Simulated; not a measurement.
Reaction (cleavage of the B–Zn bond): `[F][Zn][BH][SiH3]` + `C[SiH2]O` → `C[SiH2]OB[SiH3]` + `[F][ZnH]`

Calculated with an electronic-structure code (gas phase, PBE0-D4/def2-TZVP geometries, no zero-point term in ΔE). CBS: MP2 limit from def2 TZ/QZ plus the TZ coupled-cluster correction, frozen cores. This one scheme is used for every species. DFT in def2-TZVPP. Scalar relativity is left out up to krypton. One conformer a species, not always the lowest.

```tsv
species	r2SCAN0-D4 energy (Eh)
`[F][Zn][BH][SiH3]`	-2195.87409
`C[SiH2]O`	-406.43794
`C[SiH2]OB[SiH3]`	-722.56974
`[F][ZnH]`	-1879.79650
```

**Question.** Work out ΔE.

**Answer.** ΔE = (-722.56974) + (-1879.79650) − (-2195.87409) − (-406.43794) = -0.05421 Eh = -142.3 kJ/mol. CCSD(T)/CBS gives -137.7 kJ/mol.

**Question.** What do rigid-rotor, harmonic-oscillator terms from PBE0-D4/def2-TZVP frequencies (298.15 K, 1 bar) make of the CCSD(T)/CBS value? (An estimate is asked.)

**Answer.** The calculation gave: ΔZPE = -3.9 kJ/mol, ΔH = -142.3 kJ/mol, ΔS = -22 J/(mol·K), ΔG = -135.8 kJ/mol. Modes under 50 cm⁻¹ make the entropy rough.

Largest T1 diagnostic among the species: 0.018.

At CCSD(T), def2-SVP lies −21.3 kJ/mol from the extrapolated value and def2-TZVPP −5.8 kJ/mol. Leaving LDA and LC-ωPBE aside and taking each functional with its dispersion term where it has one, the values, not all of them listed here, spread over 17.2 kJ/mol, from CAM-B3LYP-D4 to PBE-D4. LDA lies −13.1 kJ/mol from PBE without D4. The D4 term adds −5.2 kJ/mol with B3LYP and −3.2 kJ/mol with PBE0; it sums over pairs of atoms, weighted by their polarisabilities, and B3LYP, whose exchange is more repulsive, gets the larger term.

B3LYP here is the variant with VWN-RPA as its local correlation; programs differ in this.

Wall-clock times of runs on species here (3 to 14 atoms): PBE0-D4/def2-TZVPP single point (4 runs), 0.81 to 4.1 s each; PBE-D4/def2-TZVPP single point (4 runs), 0.86 to 4.2 s each; r2SCAN0-D4/def2-TZVPP single point (4 runs), 1.6 to 7.5 s each; CCSD(T)/def2-SVP single point (2 runs), 4.7 to 6 s each; PBE0-D4/def2-TZVP relaxation (4 runs), 4.9 to 52 s each; CCSD(T)/def2-TZVPP single point (2 runs), 56 s to 10 min each. They ran on 2 to 4 threads of various AMD EPYC and Arm Neoverse processors (where recorded). Some hosts were shared with other jobs. The program was a development build.
